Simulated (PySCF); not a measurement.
Several species in one continuum solvent.

Level: B3LYP/def2-SVPD in PySCF, non-relativistic, each on one gas-phase PBE0-D3(BJ)/def2-SVP geometry that isn't relaxed in the solvent. The solvent is an IEF-PCM continuum (Bondi radii, 1.10 Å for H, scaled by 1.2). The model holds no explicit solvent molecules, cavitation or dispersion.

Question: Order them by E(solvent) − E(gas) in dichloromethane (ε = 8.93), most negative first (kJ/mol).
A. 3-ethynylpyridine, `c1ccc(cn1)C#C`
B. `[F:1][C@@H:2]1[CH2:3][C@H:4]1[CH:5]([Cl:6])[Cl:7]` with C3–C4–C5–Cl6 -81°
C. `[F:1][CH2:2]/[CH:3]=[CH:4]\[CH:5]([Cl:6])[Cl:7]` with F1–C2–C3–C4 155°, C3–C4–C5–Cl6 54°
D. `[F:1][CH2:2]/[CH:3]=[CH:4]/[CH:5]([Cl:6])[Cl:7]` with F1–C2–C3–C4 0°, C3–C4–C5–Cl6 -119°
E. `[CH:1]#[C:2]/[CH:3]=[C:4](/[C:5]#[N:6])[CH:7]=[CH2:8]` with C3–C4–C7–C8 180°

Answer: E (-23.4), D (-21.2), B (-20.1), A (-19.2), C (-17.9).

| SMILES | charge | ΔE (kJ/mol) | polarisation term (kJ/mol) | HOMO shift (eV) | dipole gas (D) | dipole solvent (D) | atoms | lowest singlet, gas (eV) | lowest singlet, solvent (eV) |
| --- | --- | --- | --- | --- | --- | --- | --- | --- | --- |
| C#C/C=C(/C#N)C=C | 0 | -23.4 | -27.3 | +0.15 | 4.00 | 5.12 | 13 | 4.34 | 4.13 |
| FC/C=C/C(Cl)Cl | 0 | -21.2 | -25.1 | +0.22 | 3.32 | 4.43 | 12 | 6.22 | 6.06 |
| F[C@@H]1C[C@H]1C(Cl)Cl | 0 | -20.1 | -23.2 | +0.17 | 2.06 | 2.73 | 12 | 6.65 | 6.64 |
| C#Cc1cccnc1 | 0 | -19.2 | -22.2 | 0.00 | 2.04 | 2.75 | 13 | 4.45 | 4.61 |
| FC/C=C\C(Cl)Cl | 0 | -17.9 | -20.2 | +0.22 | 2.27 | 2.91 | 12 | 5.80 | 5.78 |

The polarisation term is half the interaction of the solute with the induced surface charges. Singlets are vertical TDDFT energies (frozen core, non-equilibrium response), the lowest in each medium.

Time and hardware: 10 timed runs behind this (TDDFT B3LYP/def2-SVPD; inputs of 12 to 13 atoms) took 20 s to 2.8 min of wall time each (median 57 s), on one thread of Arm Neoverse V2 (where recorded). Some hosts were shared, so the times are rough.
